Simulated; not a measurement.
Lr2+, configuration [Rn] 5f14 7s1. Method: Dirac Kohn-Sham, LB94 model potential, spin-unpolarised, spherical densities, finite nucleus; Fermi nuclear charge, rms radius 5.95 fm (estimated from 0.836 A^(1/3) + 0.57 fm); computed with a radial shooting solver on a logarithmic mesh with Libxc functionals.

Normalised radial functions P(r) = r R(r) (large component), r in bohr:

r,6p1/2,6p3/2,5f5/2
0.001442,0.0308,0.0036,0.0000
0.00197,0.0402,0.0063,0.0000
0.002691,0.0529,0.0108,0.0000
0.003677,0.0698,0.0183,0.0000
0.005023,0.0923,0.0303,0.0000
0.006862,0.1208,0.0489,0.0001
0.009374,0.1543,0.0757,0.0003
0.01281,0.1877,0.1109,0.0008
0.0175,0.2088,0.1496,0.0024
0.0239,0.1956,0.1771,0.0067
0.03265,0.1209,0.1666,0.0179
0.04461,-0.0274,0.0869,0.0451
0.06095,-0.2055,-0.0654,0.1045
0.08326,-0.2849,-0.2164,0.2160
0.1137,-0.1216,-0.2123,0.3837
0.1554,0.2303,0.0335,0.5519
0.2123,0.3881,0.3124,0.5770
0.29,0.0238,0.2196,0.3007
0.3931,-0.4946,-0.2434,-0.2551
0.537,-0.4137,-0.4855,-0.8436
0.7336,0.3520,-0.0452,-1.1046
1.002,0.9819,0.6524,-0.9642
1.369,0.9582,0.9463,-0.6345
1.871,0.5449,0.7342,-0.3293
2.555,0.1853,0.3491,-0.1307
3.491,0.0343,0.0967,-0.0362
4.769,0.0029,0.0137,-0.0061
6.516,0.0001,0.0008,-0.0005
8.901,0.0000,0.0000,0.0000

6p1/2: eigenvalue -68.821 eV, 4 radial nodes at r = 0.0425, 0.128, 0.294, 0.646 bohr, <r> = 1.29 bohr, 90 % of the charge inside 1.86 bohr. 6p3/2: eigenvalue -49.563 eV, 4 radial nodes at r = 0.0540, 0.150, 0.339, 0.748 bohr, <r> = 1.56 bohr, 90 % of the charge inside 2.25 bohr. 5f5/2: eigenvalue -37.019 eV, 1 radial node at r = 0.346 bohr, <r> = 0.968 bohr, 90 % of the charge inside 1.53 bohr.

The run behind this took 0.27 s (wall time) on one thread (processor not recorded).
